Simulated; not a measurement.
The dysprosium ion Dy+, 65 electrons, occupied as [Xe] 4f10 6s0.5 7s0.5 (fractional occupations, a model configuration).

Method: Dirac Kohn-Sham, BLYP, spin-unpolarised, spherical densities, finite nucleus; open shells fill j = l - 1/2 first; Fermi nuclear charge, rms radius 5.2218 fm; computed with a radial shooting solver on a logarithmic mesh with Libxc functionals.

Energy parts (eV):
total: -331100.13
kinetic: 363143.71
electron-nucleus: -815841.79
Hartree: 128811.81
exchange-correlation: -7213.86

Orbitals (lengths in bohr, moments of r in powers of bohr; r(90%) holds 90 % of the orbital's charge):
orbital	occ.	eigenvalue (eV)	<r^4>	r(90%)	small-component weight
1s1/2	2	-53604.63	9.918e-07	0.0382	6.07e-02
2s1/2	2	-8928.472	0.0001553	0.139	1.35e-02
2p1/2	2	-8493.192	0.00009552	0.123	1.35e-02
2p3/2	4	-7692.698	0.0001278	0.132	1.25e-02
3s1/2	2	-1993.082	0.005961	0.344	4.31e-03
3p1/2	2	-1802.954	0.005382	0.336	4.25e-03
3p3/2	4	-1636.740	0.006690	0.355	3.96e-03
3d3/2	4	-1309.486	0.004769	0.327	3.84e-03
3d5/2	6	-1273.185	0.005101	0.332	3.75e-03
4s1/2	2	-400.3113	0.1467	0.762	1.38e-03
4p1/2	2	-325.3033	0.1659	0.787	1.30e-03
4p3/2	4	-288.1329	0.2068	0.831	1.19e-03
4d3/2	4	-164.5521	0.2936	0.908	1.02e-03
4d5/2	6	-157.8248	0.3156	0.925	9.86e-04
4f5/2	6	-11.4954	3.654	1.52	5.70e-04
4f7/2	4	-10.6186	4.224	1.56	5.55e-04
5s1/2	2	-56.8861	5.468	1.88	2.81e-04
5p1/2	2	-36.7176	9.561	2.17	2.19e-04
5p3/2	4	-32.0117	12.73	2.33	1.91e-04
6s1/2	0.5	-10.0154	318.5	5.21	3.85e-05
6p1/2	0	-6.6009	820.5	6.66	2.52e-05
6p3/2	0	-6.1573	1040	7.07	2.28e-05
7s1/2	0.5	-3.7015	7412	11.4	9.60e-06

The highest occupied level is 7s1/2 at -3.702 eV. The configuration is held as typed, so some empty levels lie below it. The electron density at the nucleus is 7.405e+05 e/bohr^3. The density falls to 0.001 e/bohr^3 at r = 3.96 bohr. Summed over all electrons, <r^2> = 82.83 bohr^2, which gives a Langevin (diamagnetic) susceptibility term of -65.6 x 10^-6 cm^3/mol.

Cost: the calculation behind this took 0.27 s of wall time on one thread (processor not recorded).
